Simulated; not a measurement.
Polarisabilities and homonuclear dispersion coefficients (atomic units). Method: scalar-relativistic Kohn-Sham, LDA (Slater exchange, Perdew-Wang correlation), spin-polarised, spherical densities, finite nucleus; open shells are filled with parallel spins first (spin-orbit coupling, left out, can overturn this in heavy ions); Fermi nuclear charge, rms radius of each element as measured or else 0.836 A^(1/3) + 0.57 fm; computed with a radial shooting solver on a logarithmic mesh with Libxc functionals. Response by self-consistent Sternheimer equations with the Hartree and adiabatic LDA kernel, the relativistic mass of each level held fixed and spin-orbit coupling left out. For heavy and open-shell atoms this level of theory can miss by tens of per cent. "Uncoupled" leaves out the induced potential. Quadrupole and octupole values are given only where no p, d or f shell is open.

species      configuration  alpha1 (bohr^3)  alpha1, uncoupled     C6  recommended alpha1
Mn2+              [Ar] 3d5            4.192              5.109  12.44                   -
Sg       [Rn] 5f14 6d4 7s2            61.48              127.5  793.7            40 +/- 4
Pu+           [Rn] 5f6 7s1            60.44              123.9      -                   -
Bi+               [Hg] 6p2            27.21              42.74  250.9                   -
Pr            [Xe] 4f3 6s2            197.9              247.7   3340          216 +/- 20
Tc            [Kr] 4d5 5s2            75.74              147.4  850.5           79 +/- 10

Recommended values: Schwerdtfeger and Nagle, table of static dipole polarisabilities (2023 update), measured or computed.

Time and hardware: 6 timed runs behind this took 1.3 to 4 s of wall time each (median 2.3 s), on one thread (processor not recorded).
